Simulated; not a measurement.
Cost and result up the ladder for Al5N5 (10 atoms). Charge 0, multiplicity 1. Geometry: B3LYP-D4/def2-SVP.

```xyz
10

Al    0.644   -3.183   -0.444
Al   -0.033    0.666   -0.432
Al    0.224    2.006   -3.240
Al   -0.441   -0.924    3.113
Al   -0.509    3.751   -0.501
N     0.314   -1.151   -0.584
N    -0.259    0.046    1.302
N     0.111   -2.215    1.439
N    -0.109    2.163   -1.406
N     0.059   -1.159    0.753
```

The program on 4 threads of Arm Neoverse V2 on a shared host. Times are rough, and most runs start from the orbitals of an earlier one. No level here is sound enough to serve as a yardstick. Binding counts from free atoms at the same level (Al doublet, N quartet; other spins of the atoms weren't run), without zero-point energy or a counterpoise term.

HSE06 is defined as in plane-wave codes, on full-range PBE exchange. Correlated methods freeze 30 core orbitals. The rows differ in basis, and correlated rows in double-zeta sets carry the largest basis error. Another isomer (singlet) lies 2.03 eV lower at PBE0-D4/def2-TZVP; other spin states weren't run for this one.

Correlated methods converge slowly with the basis, most of all in double-zeta sets.

```
                         level  functions  wall time  binding energy per atom (eV)                                    remarks
           revPBE-D4/def2-TZVP        340      6.5 s                          3.54              restricted SCF unstable in HF
PBE-D4/def2-TZVP (with forces)        340      7.5 s                          3.69              restricted SCF unstable in HF
            HSE06-D4/def2-TZVP        340       13 s                          3.46              restricted SCF unstable in HF
           r2SCAN-D4/def2-TZVP        340       14 s                          3.42              restricted SCF unstable in HF
             PBE0-D4/def2-TZVP        340       18 s                          3.45              restricted SCF unstable in HF
              CCSD(T)/def2-SVP        160       32 s                          3.07  large T1 (0.021), restricted SCF unstable
```
